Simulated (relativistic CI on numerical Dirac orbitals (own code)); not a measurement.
## What each ingredient does to the levels of Th62+

Base calculation: Dirac-Coulomb-Breit CI, orbitals from a KLI potential per configuration, model QED, unscaled Slater integrals.

Configurations in the expansion (outside the closed core [Ne]): 3s2.3p6.3d10, 3s2.3p6.3d9.4s, 3s2.3p6.3d9.4p, 3s2.3p6.3d9.4d, 3s2.3p5.3d10.4s, 3s2.3p6.3d9.4f, 3s2.3p5.3d10.4p, 3s2.3p6.3d8.4s2, 3s2.3p5.3d10.4d, 3s2.3p6.3d8.4s.4p, 3s.3p6.3d10.4s, 3s2.3p6.3d9.5s, 3s2.3p5.3d10.4f, 3s2.3p6.3d8.4p2, 3s2.3p6.3d8.4s.4d, 3s2.3p6.3d9.5p. Levels of other configurations are missing.

The lowest level and the first level of each name with at least 55 % of one term (blank where a level has no safe partner in the second run):

```
                Level  Base (eV)  Shift (eV)
    3s2.3p6.3d10 1S_0       0.00        0.00
  3s2.3p6.3d9.4s 3D_3    2558.37       +2.13
  3s2.3p6.3d9.4s 1D_2    2560.97       +1.98
  3s2.3p6.3d9.4s 3D_1    2728.88       +4.93
  3s2.3p6.3d9.4s 3D_2    2730.39       +5.14
 3s2.3p6.3d9.4p 3F°_2    2867.24       +2.58
 3s2.3p6.3d9.4p 3F°_4    2987.98       +2.53
 3s2.3p6.3d9.4p 1P°_1    2991.92       +2.16
 3s2.3p6.3d9.4p 3D°_3    2994.89       +2.22
 3s2.3p6.3d9.4p 3P°_0    3154.53       +4.87
3s2.3p5.3d10.4s 3P°_2    3235.37       +6.99
3s2.3p5.3d10.4s 1P°_1    3239.89       +7.02
  3s2.3p6.3d9.4d 1P_1    3245.43       +4.51
  3s2.3p6.3d9.4d 3G_5    3247.62       +4.84
```

At this charge energies of transitions that change n are usually good to better than 1 %, and those within a shell (Δn = 0) to a few per cent.

Question: One thing was changed in a second run, which moved the levels as shown. Which?
A. P86 correlation estimate
B. configuration mixing switched off
C. Breit term removed
D. QED terms removed
E. only the first 3 configurations

Answer: C. Breit term removed. The Breit term mainly narrows fine-structure intervals, so removing it widens them.

LS names give the leading component of a level, which can be under half, so a name can repeat, a term be missing and a line seem to break the LS rules.

Timing: of two timed runs behind this, the shorter took 0.63 s of wall time and the longer 1.2 s, on one thread (processor not recorded).
